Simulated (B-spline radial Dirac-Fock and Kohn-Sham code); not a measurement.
## Ac⁷⁸⁺: scattering cross sections and density moments

System: Ac⁷⁸⁺, [Ne] 3s1.

Model: Dirac-Fock orbitals of the configuration average with a finite nucleus. Program: a radial atomic solver.

```
Sum of ⟨r⟩                          : 0.6118 bohr
Sum of ⟨r²⟩                         : 0.05367 bohr²
Sum of ⟨1/r⟩                        : 449.64 per bohr
Langevin diamagnetic susceptibility : -0.0425 × 10⁻⁶ cm³/mol
Lamb shielding (α²/3)Σ⟨1/r⟩         : 7981 ppm
```

Coherent scattering is the Thomson cross section weighted by f₀², without anomalous dispersion; incoherent scattering is Klein-Nishina weighted by S. The Lamb formula is the non-relativistic shielding expression. Electron correlation is left out. A dash stands where the photon energy is too low for the impulse approximation behind that column.

```
hν (keV)  coherent (b)  incoherent (b)  incoherent per electron (b)
       1         80.48               –                            –
       2         80.42               –                            –
       5         80.03               –                            –
  8.0478         79.30               –                            –
      10         78.66               –                            –
 17.4793         75.18               –                            –
     200         10.01           2.979                        0.271
    1000        0.6121           2.185                        0.199
```

Incoherent scattering overtakes coherent scattering between 200 and 1000 keV.

Values without a named source are computed, but for edge energies of neutral atoms, which are taken from tables.
